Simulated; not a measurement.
Reactions of C4H9NSeSi (`C=C([SiH3])CC(N)=[Se]`).

Isolated molecules relaxed with PBE0-D4/def2-TZVP; ΔE leaves out vibrations. CBS: MP2 limit from def2 TZ/QZ plus the TZ coupled-cluster correction, frozen cores. This one scheme is used for every species, atoms too. For atomizations the MP2-based limit and the directly extrapolated one differ by several kJ/mol either way, and by 10 to 25 for some Ge, Se and Sn compounds, so smaller differences from it don't rank the levels. DFT in def2-TZVPP. No spin–orbit coupling; open shells (•) take unrestricted orbitals. Spin–orbit coupling would lower the free atoms: a little for C, Si; clearly for Se. For Se outer-core shells are correlated without core-valence functions, so the limit isn't a true one: a few kJ/mol of doubt a bond, and 10 to 20 or more in all where bonds break to atoms. Scalar relativity is left out up to krypton. Each species was taken in one conformer, which may not be the lowest.

| reaction | CCSD(T)/CBS(def2) (kJ/mol) |
| --- | --- |
| `C=C([SiH3])CC(N)=[Se]` + H₂ → `C=C(C)[SiH3]` + `NC=[Se]` | -33 |
| `C=C([SiH3])CC(N)=[Se]` + H₂Se → `C=C([SiH3])[SeH]` + `CC(N)=[Se]` | ? |
| `C=C([SiH3])CC(N)=[Se]` → 4 C• + 9 H• + N• + Se• + Si• | ? |
| `C=C([SiH3])CC(N)=[Se]` + `NBF` → `C=C([SiH3])NBF` + `CC(N)=[Se]` | 21 |
| `C=C([SiH3])CC(N)=[Se]` + HCl → `C=C([SiH3])CCl` + `NC=[Se]` | 48 |
| `C=C([SiH3])CC(N)=[Se]` + H–F → `NC(F)=[Se]` + `C=C(C)[SiH3]` | 47 |
| `C=C([SiH3])CC(N)=[Se]` + H₂ → `CC(N)=[Se]` + `C=C[SiH3]` | -45 |
| `C=C([SiH3])CC(N)=[Se]` + H₂O → `NC(O)=[Se]` + `C=C(C)[SiH3]` | -1 |

Question: Fill in the missing values. (Best estimate.)

Answer: The calculation gave: `C=C([SiH3])CC(N)=[Se]` + H₂Se → `C=C([SiH3])[SeH]` + `CC(N)=[Se]`: +4.9 kJ/mol; `C=C([SiH3])CC(N)=[Se]` → 4 C• + 9 H• + N• + Se• + Si•: +6062.8 kJ/mol.

Largest T1 diagnostic: 0.017, for `NC=[Se]`.

Wall-clock times of runs on species here (2 to 16 atoms): PBE0-D4/def2-TZVPP single point (16 runs), 0.05 to 6 s each on 2 to 4 threads, plus one NVIDIA H100 GPU for one of the runs; PBE0-D4/def2-TZVP vibrational analysis (13 runs), 0.15 s to 4.7 min each on 2 to 4 threads, plus one NVIDIA H100 GPU for one of the runs. They ran on various AMD EPYC, Arm Neoverse and Intel Xeon processors (where recorded). Some hosts and some GPUs were shared, so the times are rough. The program was a development build.
